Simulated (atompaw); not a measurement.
# Ni: PAW (atompaw) pseudisation with PBE, scalar-relativistic reference atom.

The input file (atompaw 4.2.0.5):

```
Ni 28
GGA-PBE scalarrelativistic loggrid 1500 logderivrange -3 5 201
4 4 3 0 0 0
4 0 1.5
4 1 0
3 2 8
0 0 0
c
c
c
v
c
c
v
v
2
2.70 2.40 2.55 2.20
y
0.2
n
y
0.05
n
y
0.75
n
custom rrkj vanderbiltortho sinc
3 -0.5 ultrasoft
2.70
2.70
2.70
2.70
1.10
1.10
PWSCFOUT
UPFDX 0.0125d0 UPFXMIN -7.d0 UPFZMESH 28.d0
END
```

Command:

```bash
atompaw < Ni.input > Ni.log
```

The program printed (summary file):

```
Completed calculations for Ni (AE)

 Exchange-correlation type: GGA, Perdew-Burke-Ernzerhof

 Radial integration grid is logarithmic
 r0 =   2.9784097E-04 h =   8.3395472E-03   n =      1500 rmax =   8.0000000E+01

 Scalar relativistic calculation

 AEatom converged in  30 iterations
   nz     =  28.00
   delta  =       1.090159566004E-17

 All Electron Orbital energies:
  n  l      occupancy      energy
  1  0      2.0000000E+00 -6.0390703E+02
  2  0      2.0000000E+00 -7.2477974E+01
  3  0      2.0000000E+00 -8.4823358E+00
  4  0      1.5000000E+00 -6.8201818E-01
  2  1      6.0000000E+00 -6.2398228E+01
  3  1      6.0000000E+00 -5.5670765E+00
  4  1      0.0000000E+00 -3.1048930E-01
  3  2      8.0000000E+00 -9.7034200E-01

 Total energy
   Total                    :    -3040.80113769363152

 ---
 Completed calculations for Ni (SC)

 Exchange-correlation type: GGA, Perdew-Burke-Ernzerhof

 Radial integration grid is logarithmic
 r0 =   2.9784097E-04 h =   8.3395472E-03   n =      1500 rmax =   8.0000000E+01

 Scalar relativistic calculation

 SCatom converged in   4 iterations
   nz     =  28.00
   delta  =       1.420307924702E-17

 Valence Electron Orbital energies:
  n  l      occupancy      energy
   4  0      1.5000000E+00 -6.8201818E-01
   4  1      0.0000000E+00 -3.1048930E-01
   3  2      8.0000000E+00 -9.7034200E-01

 Total energy
   Total                    :    -3040.80113768638785
   Valence                  :     -184.92021884208776

 PAW parameters:
       lmax =            2
         rc =    2.7076042571883567
        irc =         1094
   rc_shape =    2.4092052526396808
    rc_vloc =    2.5540510942196941
    rc_core =    2.2164142749100937
   Vloc: Non norm-conserving form with l= 3;e=  -5.0000E-01
   Projector type: RRKJ pseudization + Vanderbilt ortho.
   Sinc^2 compensation charge shape zeroed at   2.4092E+00

 Number of basis functions     6
 No.   n  nodes  l      Energy         Cp coeff         Occ
  1    4    3    0   -0.6820182E+00  0.5961625E+02  0.1500000E+01
  2  999    4    0    0.2000000E+00  0.1320573E+01  0.0000000E+00
  3    4    2    1   -0.3104893E+00  0.1300774E+04  0.0000000E+00
  4  999    3    1    0.5000000E-01  0.2223795E+03  0.0000000E+00
  5    3    0    2   -0.9703420E+00 -0.5895516E+01  0.8000000E+01
  6  999    1    2    0.7500000E+00 -0.2115213E+02  0.0000000E+00

 Eigenvalues of overlap operator (in the basis of projectors):
    1        2.23816615E-02
    2        4.86528898E-01
    3        1.88919332E+00
    4        3.33119027E+01
    5        4.47257362E+02
    6        9.69809843E+02

 Orbital leakage outside PAW augmentation regions
   orb  is_core?  %out_of_sphere
   1 0    T           0.00
   2 0    T          -0.00
   3 0    T           0.00
   4 0    F          42.02
   2 1    T          -0.00
   3 1    T           0.02
   4 1    F          70.67
   3 2    F           1.79

 Summary of PAW energies
   Total valence energy     :   -184.92022147573437
   Smooth energy            :     54.87472624553750
   One center               :   -239.79494772127188
   Smooth kinetic           :     63.71725808625401
   Vloc energy              :     -1.07475715815353
   Smooth exch-corr         :     -8.82872822237474
   One-center xc            :   -117.43398835621620
```

The run took about 3.5 s on one core of a shared server CPU.
